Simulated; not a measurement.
Question: Isoelectronic series with 68 electrons, each ion in its NIST ground configuration. All-electron calculation, scalar-relativistic Kohn-Sham, PBE, spin-polarised, spherical densities, point nucleus. Program: a radial shooting solver on a logarithmic mesh with Libxc functionals. Total energies (hartree) and orbital eigenvalues (eV) (* marks an orbital that is empty in some or all of the ions):

ion,configuration,E (hartree),6s*,5d*,5p,5s
Bi15+,[Xe] 4f14,-21460.0805,-222.8294,-283.7251,-366.3497,-435.2750
Ra20+,[Xe] 4f14,-24833.4515,-347.7407,-445.3008,-550.6720,-643.0872
Np25+,[Xe] 4f14,-28527.3564,-497.3441,-636.5119,-766.6309,-888.4549
Cf30+,[Xe] 4f14,-32567.1710,-672.4748,-856.9669,-1014.330,-1173.334

Estimate the row of Lr35+ ([Xe] 4f14).

Answer: E (hartree) -36986.0183; 6s* -874.4777; 5d* -1106.503; 5p -1294.117; 5s -1500.595.

Timing: 5 timed runs behind this took 0.3 to 0.32 s of wall time each (median 0.3 s), on one thread (processor not recorded).
